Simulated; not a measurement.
`CC[N](C)[Ti]([F])([F])[N](C)CC`. Total charge 0; spin multiplicity 1. Correlated methods include outer-core shells of Ti, which these sets cover unevenly. Scalar relativity is left out up to krypton.

```xyz
27

C    -1.4487   -1.0747   -1.6280
C    -1.8364   -1.2071   -0.1696
N    -0.7102   -1.2146    0.7380
C    -1.1209   -1.3797    2.1146
Ti    1.0989   -0.9633    0.2859
F     1.6379   -2.1915   -0.8841
F     1.9887   -0.9928    1.8271
N     1.3179    0.7026   -0.5633
C     1.9331    0.7794   -1.8704
C     0.8897    2.0001   -0.0898
C     0.3015    1.9827    1.3056
H    -2.3412   -1.1063   -2.2558
H    -0.9377   -0.1281   -1.8177
H    -0.7908   -1.8898   -1.9394
H    -2.4098   -2.1359   -0.0282
H    -2.5179   -0.3859    0.1064
H    -1.7908   -0.5661    2.4296
H    -1.6647   -2.3243    2.2507
H    -0.2602   -1.3851    2.7843
H     1.2337    1.1879   -2.6147
H     2.8140    1.4354   -1.8519
H     2.2518   -0.2050   -2.2156
H     1.7533    2.6823   -0.1105
H     0.1550    2.4219   -0.7952
H     0.0532    2.9987    1.6183
H    -0.6113    1.3853    1.3446
H     1.0121    1.5740    2.0289
```

(1) Give the diagnostics of a CCSD(T)/def2-TZVPP run (frozen core, the Gaussian-basis code of the program). (Best estimate.)

## Answers

(1) The calculation gave: T1 = 0.0200, largest single amplitude 0.082, largest double 0.034, (T) share of the correlation energy 4.4 %, 15 CCSD cycles. The RHF solution is stable towards an unrestricted one. T1 lies under the customary mark of 0.02 for closed shells.
